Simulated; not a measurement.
`C[S][GeH2][SiH3]` + `NC(=O)S` → `O=C(S)N[SiH3]` + `C[S][GeH3]`  (cleavage of the Si–Ge bond)

Isolated molecules relaxed with PBE0-D4/def2-TZVP; ΔE leaves out vibrations. CCSD(T)/CBS adds triple-zeta CCSD(T) − MP2 to the extrapolated MP2 energy (def2 sets, frozen cores). DFT in def2-TZVPP. B3LYP here is the variant with VWN-RPA as its local correlation; programs differ in this. For Ge outer-core shells are correlated without core-valence functions, which leaves a few kJ/mol of doubt a bond. Scalar relativity is left out up to krypton. One conformer a species, not always the lowest.

Problem. Is it downhill or uphill in electronic energy at CCSD(T)/CBS, and by how much? (Estimate.)

Solution. The calculation gave: Downhill: ΔE = -0.35 eV.

Problem. What do these levels give: PBE-D4, r2SCAN-D4, B3LYP-D4, PBE, r2SCAN, SCS-MP2/def2-QZVPP? (An estimate is asked.)

Solution. The calculation gave: PBE-D4 -0.16, r2SCAN-D4 -0.29, B3LYP-D4 -0.31, PBE -0.17, r2SCAN -0.29, SCS-MP2/def2-QZVPP -0.45 eV.

Largest T1 diagnostic among the species: 0.015.

From PBE to PBE0 (25 % exact exchange), in def2-TZVPP and without D4, ΔE moves by −0.05 eV. In def2-TZVPP, CCSD(T) changes the Hartree–Fock value by +0.12 eV (the triples alone add +0.01 eV) and MP2 changes it by +0.08 eV.

Wall times of runs on species here (7 to 12 atoms): PBE-D4/def2-TZVPP single point (4 runs), 1.7 to 3.2 s each; CCSD(T)/def2-TZVPP single point (4 runs), 30 s to 3 min each. They ran on 2 to 4 threads of various Arm Neoverse and Intel Xeon processors (where recorded). Some hosts were shared, and the program was a development build.
